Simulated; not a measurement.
The gradient vanishes at this geometry of Ge2H9Si2 (charge +1) (point group Cs).

```xyz
13

Si     0.1922     2.1257     0.6498
Ge     1.8985    -1.1462     0.0037
Ge    -2.0837    -0.7065    -0.1993
Si     0.0785     0.3208    -0.7287
H      0.1018     1.9619     2.1298
H      0.3493     3.5583     0.2612
H      1.6525    -2.4225    -0.8233
H      1.7049    -1.3728     1.5138
H      3.2305    -0.4554    -0.3332
H     -3.1944     0.2509    -0.6626
H     -2.0343    -2.0143    -1.0127
H     -2.0993    -0.9544     1.3196
H      0.2035     0.8547    -2.1185
```
Charge +1, spin multiplicity 1.

**Question.** A frequency calculation with PBE/def2-TZVP, restricted follows. What does it show?

**Answer.** First-order saddle, 62i cm⁻¹. Modes (cm⁻¹): 62i, 54, 54, 64, 84, 161 (the lowest ones). The lowest imaginary mode moves mainly H6. Stepping along it and relaxing lowers the energy by 16.5 kcal/mol: it rearranges (lost Ge2–Si4, Ge2–H7; formed Si1–Ge2, Si4–H7), and the point group is then C1 (minimum). Another start of this set ends 5.40 kcal/mol lower than the final point (bonds 1 Ge–Ge, 5 Ge–H, 1 Ge–Si, 5 H–Si, 1 Si–Si; C1).
